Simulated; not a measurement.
Yb2+, 68 electrons, occupied as [Xe] 4f14 (the NIST ground configuration). All-electron calculation, non-relativistic Kohn-Sham, exchange-only B88, spin-polarised, spherical densities, point nucleus; relativity is left out, which matters for an element this heavy. Program: a radial shooting solver on a logarithmic mesh with Libxc functionals.

Unscreened Slater integrals over Kohn-Sham orbitals (hartree). They are taken over the spin-up orbitals.

F0(4f,4f): 1.2669
F2(4f,4f): 0.59021
F4(4f,4f): 0.36812
F6(4f,4f): 0.26425
F0(4f,5p): 0.73312
F2(4f,5p): 0.23126
G2(4f,5p): 0.11516
G4(4f,5p): 0.088674
F0(4f,5s): 0.81016
G3(4f,5s): 0.12691
F0(4f,4d): 1.4100
F2(4f,4d): 0.66927
F4(4f,4d): 0.42565
G1(4f,4d): 0.78012
G3(4f,4d): 0.49102
G5(4f,4d): 0.34743
F0(5p,5p): 0.60114
F2(5p,5p): 0.32226
F0(5p,5s): 0.63713
G1(5p,5s): 0.43496
F0(5p,4d): 0.76235
F2(5p,4d): 0.19247
G1(5p,4d): 0.049717
G3(5p,4d): 0.048701
F0(5s,5s): 0.68158
F0(5s,4d): 0.84892
G2(5s,4d): 0.069513
F0(4d,4d): 1.6007
F2(4d,4d): 0.81358
F4(4d,4d): 0.54418

The run behind this needed 0.23 s on one thread (processor not recorded).
